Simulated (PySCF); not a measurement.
Al2(mu-OMe)2(F)4 (C2H6Al2F4O2), SMILES C[O][Al]([F])[F].C[O][Al]([F])[F] (of the two monomers; the molecule is their bridged dimer), neutral, multiplicity 1. Atoms are numbered in the order given.

```xyz
16

Al     0.0000     0.0000     1.3774
Al     0.0000     0.0000    -1.3774
O     -0.4560     1.1171     0.0000
C     -0.4719     2.5530     0.0000
H      0.0511     2.9205     0.8948
H     -1.5120     2.9093     0.0000
H      0.0511     2.9205    -0.8948
F      1.2430     0.6884     2.2389
F     -1.2430    -0.6884     2.2389
O      0.4560    -1.1171     0.0000
C      0.4719    -2.5530     0.0000
H     -0.0511    -2.9205    -0.8948
H     -0.0511    -2.9205     0.8948
H      1.5120    -2.9093     0.0000
F      1.2430     0.6884    -2.2389
F     -1.2430    -0.6884    -2.2389
```

Coordinates come from a r2SCAN-D4/def2-SVP optimisation. The isomer is the one that the SMILES or the coordinates give; other isomers of the formula were not compared. Other conformers were not sampled.

Computed with B3LYP/def2-SVP in PySCF.

Atomic charges (e):

| atom | IAO | meta-Löwdin |
|---|---|---|
| Al1 | 1.46 | 1.30 |
| Al2 | 1.46 | 1.30 |
| O3 | -0.64 | -0.60 |
| C4 | -0.16 | -0.05 |
| H5 | 0.15 | 0.12 |
| H6 | 0.15 | 0.11 |
| H7 | 0.15 | 0.12 |
| F8 | -0.56 | -0.50 |
| F9 | -0.56 | -0.50 |
| O10 | -0.64 | -0.60 |
| C11 | -0.16 | -0.05 |
| H12 | 0.15 | 0.12 |
| H13 | 0.15 | 0.12 |
| H14 | 0.15 | 0.11 |
| F15 | -0.56 | -0.50 |
| F16 | -0.56 | -0.50 |
